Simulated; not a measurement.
Reaction (formal exchange of groups at the Se–C bond): `CC([SeH])=C=N` + `[Cl][SnH2][Cl]` → `[Cl][SnH]([Cl])[SeH]` + `CC=C=N`

Gas-phase electronic energies from the program, PBE0-D4/def2-TZVP geometries. CCSD(T)/CBS is the MP2 limit (def2-TZVPP, def2-QZVPP) plus CCSD(T) − MP2 in def2-TZVPP, frozen cores. Functionals use def2-TZVPP. B3LYP here is the variant with VWN-RPA as its local correlation; programs differ in this. Elements past krypton have def2 core potentials. For Se, Sn outer-core shells are correlated without core-valence functions, which leaves a few kJ/mol of doubt a bond. Scalar relativity is left out up to krypton. Each species was taken in one conformer, which may not be the lowest.

`CC([SeH])=C=N`:

Cartesian coordinates in Å:
```
C -0.022 1.200 0.666
C -0.114 0.051 -0.287
Se -1.628 -0.143 -1.438
C 0.816 -0.855 -0.444
N 1.735 -1.618 -0.686
H -0.123 2.149 0.134
H 0.937 1.197 1.190
H -0.820 1.155 1.413
H -2.548 -0.661 -0.408
H 1.767 -2.476 -0.139
```

`[Cl][SnH2][Cl]`:

```xyz
5

Cl   -0.987   -0.520    1.894
Sn    0.181    0.102   -0.007
Cl   -1.063   -0.637   -1.816
H     1.651   -0.742   -0.010
H     0.217    1.796   -0.061
```

`[Cl][SnH]([Cl])[SeH]`:

Cartesian coordinates in Å:
```
Cl 1.074 -1.177 1.750
Sn 0.189 -0.409 -0.250
Cl -1.154 -2.088 -1.098
Se -1.356 1.514 0.173
H 1.493 -0.144 -1.305
H -0.246 2.304 0.729
```

`CC=C=N`:

Cartesian coordinates in Å:
```
C -0.109 0.017 -1.295
C 0.408 0.463 0.039
C -0.051 0.027 1.181
N -0.565 -0.290 2.244
H 0.677 -0.460 -1.887
H -0.927 -0.696 -1.184
H -0.482 0.868 -1.872
H 1.218 1.184 0.082
H -0.168 -1.114 2.692
```

| level | ΔE (kJ/mol) | difference from CCSD(T)/CBS |
| --- | --- | --- |
| r2SCAN-D4 | -117.9 | 4.4 |
| PBE0-D4 | -116.8 | 5.5 |
| B3LYP-D4 | -117.9 | 4.4 |
| ωB97M-V | -115.8 | 6.5 |
| PBE | -114.6 | 7.7 |
| r2SCAN | -118.2 | 4.1 |
| PBE0 | -117.4 | 4.9 |
| B3LYP | -119.3 | 3.0 |
| MP2/def2-TZVPP | -109.8 | 12.5 |
| CCSD/def2-TZVPP | -111.5 | 10.8 |
| CCSD(T)/def2-TZVPP | -109.3 | 13.0 |
| HF/def2-QZVPP | -125.5 | -3.2 |
| MP2/def2-QZVPP | -117.5 | 4.8 |
| SCS-MP2/def2-QZVPP | -115.7 | 6.6 |
| HF/CBS(def2) | -125.6 | -3.3 |
| CCSD/CBS(def2) | -124.6 | -2.3 |
| CCSD(T)/CBS | -122.3 | 0 |

Largest T1 diagnostic among the species: 0.013.

In def2-TZVPP, CCSD(T) changes the Hartree–Fock value by +15.6 kJ/mol (the triples alone add +2.2 kJ/mol) and MP2 changes it by +15.1 kJ/mol.

CCSD(T)/CBS has its own doubt, a few kJ/mol and more with outer-core shells, so smaller differences from it don't rank the levels.

Wall-clock times of runs on species here (5 to 10 atoms): PBE0-D4/def2-TZVPP single point (4 runs), 2 to 2.6 s each; B3LYP-D4/def2-TZVPP single point (4 runs), 2.9 to 3.8 s each; B97M-V/def2-TZVPP single point (3 runs), 5.5 to 9 s each; MP2/def2-QZVPP single point (4 runs), 8 to 19 s each; PBE0-D4/def2-TZVP relaxation (4 runs), 11 to 55 s each; PBE0-D4/def2-TZVP vibrational analysis (3 runs), 22 s to 1.7 min each. They ran on 2 to 4 threads of Arm Neoverse V1 or Intel Xeon 6975P-C (where recorded). Some hosts were shared, so the times are rough. The program was a development build.
